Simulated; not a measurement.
## Nudged elastic band run: BFH$_{4}$O$_{2}$

input.yaml

```yaml
crystal:
  periodic: [false, false, false]
  atoms:
    - { symbol: B, position_ang: [-0.165358, -0.686498, -0.128966] }
    - { symbol: O, position_ang: [0.026659, -0.378537, 1.191781] }
    - { symbol: H, position_ang: [-0.811597, -0.24343, 1.65611] }
    - { symbol: O, position_ang: [0.885118, -0.914182, -0.957037] }
    - { symbol: H, position_ang: [1.726285, -0.824969, -0.486547] }
    - { symbol: F, position_ang: [-1.400872, -0.770818, -0.63267] }
    - { symbol: H, position_ang: [0.253471, 2.94406, 1.414102] }
    - { symbol: H, position_ang: [0.296894, 2.203273, 1.363928] }
basis:
  gaussian: { orbitals: "6-31G*" }
hamiltonian:
  xc: b3lyp
  dispersion: d4
neb:
  order_check: false
  images: 9
  f_tol: 0.05
  max_iterations: 58
  final_atoms:
    - { symbol: B, position_ang: [0.12580904, 0.37172465, -0.47016558] }
    - { symbol: O, position_ang: [0.04627219, 0.16821755, 2.10084199] }
    - { symbol: H, position_ang: [-0.86211012, -0.09825264, 1.8923361] }
    - { symbol: O, position_ang: [1.27876251, -0.2384883, -0.81744213] }
    - { symbol: H, position_ang: [1.18553502, -1.2038863, -0.83855496] }
    - { symbol: F, position_ang: [-1.01887139, -0.33689832, -0.37054297] }
    - { symbol: H, position_ang: [0.08559477, 1.55917209, -0.40374425] }
    - { symbol: H, position_ang: [-0.03039203, 1.10731028, 2.3279728] }
  initial_path:
    images:
      - { positions_ang: [[-0.165358, -0.686498, -0.128966], [0.026659, -0.378537, 1.191781], [-0.811597, -0.24343, 1.65611], [0.885118, -0.914182, -0.957037], [1.726285, -0.824969, -0.486547], [-1.400872, -0.770818, -0.63267], [0.253471, 2.94406, 1.414102], [0.296894, 2.203273, 1.363928]] }
      - { positions_ang: [[-0.13385509, -0.55724418, -0.09918974], [0.0274836, -0.27773078, 1.30775877], [-0.82297799, -0.22059808, 1.75574543], [0.94758234, -0.75095938, -0.90753104], [1.68151189, -0.87161603, -0.54544327], [-1.35371867, -0.63872894, -0.62834365], [0.21405538, 2.63736104, 1.20193346], [0.25051854, 2.00841535, 1.33577103]] }
      - { positions_ang: [[-0.10235218, -0.42799036, -0.06941347], [0.0283082, -0.17692455, 1.42373654], [-0.83435899, -0.19776616, 1.85538086], [1.01004669, -0.58773675, -0.85802508], [1.63673878, -0.91826306, -0.60433953], [-1.30656533, -0.50663988, -0.6240173], [0.17463976, 2.33066208, 0.98976493], [0.20414308, 1.81355769, 1.30761406]] }
      - { positions_ang: [[-0.07084928, -0.29873654, -0.03963721], [0.0291328, -0.07611833, 1.53971431], [-0.84573998, -0.17493423, 1.9550163], [1.07251103, -0.42451413, -0.80851912], [1.59196567, -0.9649101, -0.6632358], [-1.259412, -0.37455082, -0.61969095], [0.13522414, 2.02396311, 0.77759639], [0.15776761, 1.61870004, 1.27945709]] }
      - { positions_ang: [[-0.03934637, -0.16948272, -0.00986095], [0.0299574, 0.02468789, 1.65569208], [-0.85712098, -0.15210231, 2.05465173], [1.13497537, -0.26129151, -0.75901316], [1.54719257, -1.01155713, -0.72213207], [-1.21225867, -0.24246176, -0.61536461], [0.09580852, 1.71726415, 0.56542785], [0.11139215, 1.42384239, 1.25130012]] }
      - { positions_ang: [[-0.00784346, -0.0402289, 0.01991532], [0.030782, 0.12549412, 1.77166985], [-0.86850197, -0.12927039, 2.15428716], [1.19743972, -0.09806888, -0.7095072], [1.50241946, -1.05820416, -0.78102833], [-1.16510534, -0.1103727, -0.61103826], [0.0563929, 1.41056519, 0.35325931], [0.06501669, 1.22898473, 1.22314316]] }
      - { positions_ang: [[0.01888704, 0.04216181, -0.07810086], [0.03388004, 0.1340388, 1.83750428], [-0.8672236, -0.12306684, 2.10189695], [1.21370428, -0.12615277, -0.73109419], [1.43904257, -1.08734059, -0.79253366], [-1.13585855, -0.15567783, -0.5629392], [0.06223327, 1.44028657, 0.2018586], [0.04593495, 1.20464984, 1.44410909]] }
      - { positions_ang: [[0.04561754, 0.12455252, -0.17611704], [0.03697808, 0.14258349, 1.90333871], [-0.86594523, -0.11686329, 2.04950674], [1.22996884, -0.15423665, -0.75268117], [1.37566568, -1.11647701, -0.80403899], [-1.10661176, -0.20098295, -0.51484014], [0.06807365, 1.47000795, 0.05045789], [0.0268532, 1.18031495, 1.66507502]] }
      - { positions_ang: [[0.07234804, 0.20694323, -0.27413322], [0.04007611, 0.15112817, 1.96917313], [-0.86466686, -0.11065974, 1.99711652], [1.24623339, -0.18232054, -0.77426816], [1.31228879, -1.14561344, -0.81554431], [-1.07736497, -0.24628807, -0.46674109], [0.07391402, 1.49972933, -0.10094283], [0.00777146, 1.15598006, 1.88604094]] }
      - { positions_ang: [[0.09907854, 0.28933394, -0.3721494], [0.04317415, 0.15967286, 2.03500756], [-0.86338849, -0.10445619, 1.94472631], [1.26249795, -0.21040442, -0.79585514], [1.24891191, -1.17474987, -0.82704964], [-1.04811818, -0.2915932, -0.41864203], [0.0797544, 1.52945071, -0.25234354], [-0.01131028, 1.13164517, 2.10700687]] }
      - { positions_ang: [[0.12580904, 0.37172465, -0.47016558], [0.04627219, 0.16821755, 2.10084199], [-0.86211012, -0.09825264, 1.8923361], [1.27876251, -0.2384883, -0.81744213], [1.18553502, -1.2038863, -0.83855496], [-1.01887139, -0.33689832, -0.37054297], [0.08559477, 1.55917209, -0.40374425], [-0.03039203, 1.10731028, 2.3279728]] }
```

Launched with:

```bash
$ dft run input.yaml --threads 1 --pin off --max-ram 2048MiB --backend cpu --events-out ev --progress --plain --runs-dir out
```

Output, in part (warnings, iteration lines, the closing report on the highest movable image, with atoms numbered from 0):

```
NEB end point (image 0): max|allowed force component| = 2.293e-2 eV/Å (the criterion of neb.relax_end_points is 1.000e-2)
NEB end point (image 10): max|allowed force component| = 2.669e-2 eV/Å (the criterion of neb.relax_end_points is 1.000e-2)
NEB iter   1: max|band force component| = 2.126e1 eV/Å  barrier→ = 3.8834 eV  barrier← = 2.7765 eV  Δτ_max = 0.2000 Å  (257 SCF iters)
NEB iter   2: max|band force component| = 2.822e0 eV/Å  barrier→ = 2.7041 eV  barrier← = 1.5972 eV  Δτ_max = 0.2000 Å  (277 SCF iters)
NEB iter   3: max|band force component| = 4.155e0 eV/Å  barrier→ = 2.5424 eV  barrier← = 1.4355 eV  Δτ_max = 0.0997 Å  (258 SCF iters)
NEB iter   4: max|band force component| = 2.375e0 eV/Å  barrier→ = 2.6577 eV  barrier← = 1.5508 eV  Δτ_max = 0.0990 Å  (240 SCF iters)
NEB iter   5: max|band force component| = 1.345e0 eV/Å  barrier→ = 2.5997 eV  barrier← = 1.4928 eV  Δτ_max = 0.0995 Å  (241 SCF iters)
NEB iter   6: max|band force component| = 1.133e0 eV/Å  barrier→ = 2.5312 eV  barrier← = 1.4243 eV  Δτ_max = 0.0984 Å  (239 SCF iters)
NEB iter   7: max|band force component| = 6.225e-1 eV/Å  barrier→ = 2.4587 eV  barrier← = 1.3517 eV  Δτ_max = 0.0839 Å  (239 SCF iters)
NEB iter   8: max|band force component| = 5.675e-1 eV/Å  barrier→ = 2.4837 eV  barrier← = 1.3768 eV  CI = image 6  Δτ_max = 0.0986 Å  (235 SCF iters)
NEB iter   9: max|band force component| = 4.323e-1 eV/Å  barrier→ = 2.4826 eV  barrier← = 1.3757 eV  CI = image 6  Δτ_max = 0.0989 Å  (232 SCF iters)
NEB iter  10: max|band force component| = 3.934e-1 eV/Å  barrier→ = 2.4699 eV  barrier← = 1.3630 eV  CI = image 6  Δτ_max = 0.0989 Å  (230 SCF iters)
NEB iter  11: max|band force component| = 3.373e-1 eV/Å  barrier→ = 2.4581 eV  barrier← = 1.3512 eV  CI = image 6  Δτ_max = 0.0991 Å  (228 SCF iters)
NEB iter  12: max|band force component| = 2.725e-1 eV/Å  barrier→ = 2.4511 eV  barrier← = 1.3442 eV  CI = image 6  Δτ_max = 0.0988 Å  (230 SCF iters)
NEB iter  13: max|band force component| = 3.909e-1 eV/Å  barrier→ = 2.4483 eV  barrier← = 1.3414 eV  CI = image 6  Δτ_max = 0.0496 Å  (243 SCF iters)
NEB iter  14: max|band force component| = 2.060e-1 eV/Å  barrier→ = 2.4473 eV  barrier← = 1.3404 eV  CI = image 6  Δτ_max = 0.0990 Å  (238 SCF iters)
NEB iter  15: max|band force component| = 2.388e-1 eV/Å  barrier→ = 2.4471 eV  barrier← = 1.3402 eV  CI = image 6  Δτ_max = 0.0495 Å  (208 SCF iters)
NEB iter  16: max|band force component| = 9.346e-1 eV/Å  barrier→ = 2.4471 eV  barrier← = 1.3402 eV  CI = image 6  Δτ_max = 0.0248 Å  (197 SCF iters)
NEB iter  17: max|band force component| = 2.095e-1 eV/Å  barrier→ = 2.4471 eV  barrier← = 1.3402 eV  CI = image 6  Δτ_max = 0.0495 Å  (199 SCF iters)
NEB iter  18: max|band force component| = 1.769e-1 eV/Å  barrier→ = 2.4471 eV  barrier← = 1.3402 eV  CI = image 6  Δτ_max = 0.0989 Å  (191 SCF iters)
NEB iter  19: max|band force component| = 4.604e-1 eV/Å  barrier→ = 2.4471 eV  barrier← = 1.3402 eV  CI = image 6  Δτ_max = 0.0495 Å  (192 SCF iters)
NEB iter  20: max|band force component| = 3.484e-1 eV/Å  barrier→ = 2.4471 eV  barrier← = 1.3402 eV  CI = image 6  Δτ_max = 0.0499 Å  (185 SCF iters)
NEB iter  21: max|band force component| = 1.033e-1 eV/Å  barrier→ = 2.4471 eV  barrier← = 1.3402 eV  CI = image 6  Δτ_max = 0.0995 Å  (180 SCF iters)
NEB iter  22: max|band force component| = 9.625e-1 eV/Å  barrier→ = 2.4471 eV  barrier← = 1.3402 eV  CI = image 6  Δτ_max = 0.0501 Å  (184 SCF iters)
NEB iter  23: max|band force component| = 3.280e-1 eV/Å  barrier→ = 2.4471 eV  barrier← = 1.3402 eV  CI = image 6  Δτ_max = 0.0981 Å  (182 SCF iters)
NEB iter  24: max|band force component| = 1.904e-1 eV/Å  barrier→ = 2.4471 eV  barrier← = 1.3402 eV  CI = image 6  Δτ_max = 0.0993 Å  (180 SCF iters)
NEB iter  25: max|band force component| = 2.736e-1 eV/Å  barrier→ = 2.4471 eV  barrier← = 1.3402 eV  CI = image 6  Δτ_max = 0.0499 Å  (179 SCF iters)
NEB iter  26: max|band force component| = 4.584e-1 eV/Å  barrier→ = 2.4471 eV  barrier← = 1.3402 eV  CI = image 6  Δτ_max = 0.0250 Å  (179 SCF iters)
NEB iter  27: max|band force component| = 1.297e-1 eV/Å  barrier→ = 2.4471 eV  barrier← = 1.3402 eV  CI = image 6  Δτ_max = 0.0496 Å  (176 SCF iters)
NEB iter  28: max|band force component| = 1.064e-1 eV/Å  barrier→ = 2.4471 eV  barrier← = 1.3402 eV  CI = image 6  Δτ_max = 0.0497 Å  (175 SCF iters)
NEB iter  29: max|band force component| = 3.094e-1 eV/Å  barrier→ = 2.4471 eV  barrier← = 1.3402 eV  CI = image 6  Δτ_max = 0.0248 Å  (175 SCF iters)
NEB iter  30: max|band force component| = 1.622e-1 eV/Å  barrier→ = 2.4471 eV  barrier← = 1.3402 eV  CI = image 6  Δτ_max = 0.0249 Å  (167 SCF iters)
NEB iter  31: max|band force component| = 4.702e-2 eV/Å  barrier→ = 2.4471 eV  barrier← = 1.3402 eV  CI = image 6  Δτ_max = 0.0000 Å  (386 SCF iters)
Total energy: -7553.71431621 eV, -277.5938810293 hartree
Atom 0 at    -0.068720     0.141225    -0.000910 Å, force    -0.000010     0.000034     0.000007 eV/Å
Atom 1 at     0.069760    -0.096956     1.572919 Å, force    -0.000003    -0.000032     0.000012 eV/Å
Atom 2 at    -0.821984    -0.248489     1.936850 Å, force     0.000006     0.000009     0.000003 eV/Å
Atom 3 at     0.873054    -0.503625    -0.762010 Å, force     0.000004     0.000003     0.000010 eV/Å
Atom 4 at     1.725923    -0.579543    -0.314392 Å, force     0.000001    -0.000004    -0.000007 eV/Å
Atom 5 at    -1.360474     0.058365    -0.385487 Å, force     0.000005    -0.000005    -0.000007 eV/Å
Atom 6 at     0.225781     1.502505     0.207049 Å, force    -0.000005    -0.000020    -0.000002 eV/Å
Atom 7 at     0.167259     1.055417     1.166682 Å, force     0.000002     0.000015    -0.000015 eV/Å
Dipole moment:     0.119466     0.108906     0.555625 e Å
```

It converged. The profile has 2 maxima (images 6, 9) with wells between them (image 7): this band takes more than one step, which may be the mechanism or a detour left from its start path. Neighbouring images differ by up to 1.5 eV, so the band resolves the path poorly. A vibrational analysis at the climbing image gives one clearly imaginary mode, 1508i cm⁻¹: a first-order saddle point. The orbitals stay closed-shell, which can raise the energy where a bond breaks towards radicals; this wasn't checked here.

Final band (atoms are numbered from 1 in the order of the input):

| image | path coordinate (Å) | energy (kJ/mol) | B1–O2 (Å) | H7–H8 (Å) | B1–H7 (Å) |
| --- | --- | --- | --- | --- | --- |
| 0 | 0.00 | 0.0 | 1.37 | 0.74 | 3.97 |
| 1 | 0.54 | 0.3 | 1.37 | 0.74 | 3.68 |
| 2 | 1.08 | 1.2 | 1.37 | 0.74 | 3.31 |
| 3 | 1.63 | 3.7 | 1.37 | 0.74 | 2.81 |
| 4 | 2.17 | 18.8 | 1.37 | 0.74 | 2.35 |
| 5 | 2.71 | 93.9 | 1.41 | 0.77 | 1.85 |
| 6 | 3.25 | 236.1 | 1.60 | 1.06 | 1.41 |
| 7 | 4.37 | 112.0 | 2.22 | 2.22 | 1.20 |
| 8 | 5.50 | 112.5 | 2.75 | 3.61 | 1.20 |
| 9 | 6.62 | 113.5 | 2.92 | 3.85 | 1.19 |
| 10 | 7.74 | 106.8 | 2.58 | 2.77 | 1.19 |

The run took 10 min on 1 thread of Intel(R) Xeon(R) Platinum 8259CL CPU @ 2.50GHz (Skylake/Cascade Lake), on a shared host, peak memory 0.14 GiB.
